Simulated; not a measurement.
Problem. All-electron atom: At73+ in [Ne] 3s2. Calculated with a radial shooting solver on a logarithmic mesh with Libxc functionals: scalar-relativistic Kohn-Sham, r2SCAN, spin-polarised, spherical densities, finite nucleus; meta-GGA in the generalised Kohn-Sham scheme; Fermi nuclear charge, rms radius 5.5391 fm. Some entries of the table are withheld. Estimate them.

orbital  occ.  eigenvalue (hartree)  <r^2> (bohr^2)
1s          2                   (1)       0.0003248
2s          2             -880.4798             (2)
2p          6             -786.2765        0.004081
3s          2                   (3)         0.02676

Solution. 
(1) 1s eigenvalue (hartree): -3779.792
(2) 2s <r^2> (bohr^2): 0.004773
(3) 3s eigenvalue (hartree): -360.3600

The run behind this took 0.07 s (wall time) on one thread (processor not recorded).
